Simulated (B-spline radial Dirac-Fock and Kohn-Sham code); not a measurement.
Calculated with a radial B-spline solver, using configuration-average Dirac-Fock orbitals.

Q: This computed X-ray form factor belongs to an atom or ion in its tabulated ground configuration. Which?

```
sin θ/λ (Å⁻¹)      f₀
         0.05  44.932
          0.1  44.727
         0.45  39.968
          0.5  38.924
          1.1  25.379
          1.6  18.216
          2.5  12.439
            4   6.541
            6   4.232
```

A: Au³⁴⁺, with 45 electrons in [Kr] 4d9. f₀ tends to the number of electrons as s goes to zero, which the first rows give only roughly, and the rate of fall reflects the nuclear charge, 79.

Q: This computed X-ray form factor belongs to an atom or ion in its tabulated ground configuration. Which?

| sin θ/λ (Å⁻¹) | f₀ |
| --- | --- |
| 0.1 | 5.995 |
| 0.15 | 5.990 |
| 0.2 | 5.982 |
| 0.4 | 5.928 |
| 0.45 | 5.909 |
| 0.5 | 5.888 |
| 0.9 | 5.649 |
| 1.4 | 5.203 |
| 4 | 2.506 |

A: Sn⁴⁴⁺, with 6 electrons in [He] 2s2 2p2. f₀ tends to the number of electrons as s goes to zero, which the first rows give only roughly, and the rate of fall reflects the nuclear charge, 50.

Q: This computed X-ray form factor belongs to an atom or ion in its tabulated ground configuration. Which?

```tsv
sin θ/λ (Å⁻¹)	f₀
0.15	53.018
0.25	51.339
0.3	50.233
0.7	37.757
1.4	20.287
1.6	17.893
2	14.888
3	9.847
4	6.489
```

A: Au²⁵⁺, with 54 electrons in [Kr] 4d10 4f8. f₀ tends to the number of electrons as s goes to zero, which the first rows give only roughly, and the rate of fall reflects the nuclear charge, 79.

Q: This computed X-ray form factor belongs to an atom or ion in its tabulated ground configuration. Which?

| sin θ/λ (Å⁻¹) | f₀ |
| --- | --- |
| 0.16 | 19.947 |
| 0.19 | 19.926 |
| 0.44 | 19.605 |
| 0.54 | 19.410 |
| 0.67 | 19.103 |
| 1.01 | 18.048 |
| 1.25 | 17.129 |
| 2.87 | 10.256 |
| 6.58 | 4.719 |

A: Ra⁶⁸⁺, with 20 electrons in [Ar] 3d2. f₀ tends to the number of electrons as s goes to zero, which the first rows give only roughly, and the rate of fall reflects the nuclear charge, 88.

Q: This computed X-ray form factor belongs to an atom or ion in its tabulated ground configuration. Which?

```
sin θ/λ (Å⁻¹)     f₀
         0.25  8.969
          0.3  8.956
          0.4  8.922
          0.6  8.826
          0.9  8.615
            3  5.767
          3.5  5.014
            5  3.195
            6  2.414
```

A: Pm⁵²⁺, with 9 electrons in [He] 2s2 2p5. f₀ tends to the number of electrons as s goes to zero, which the first rows give only roughly, and the rate of fall reflects the nuclear charge, 61.
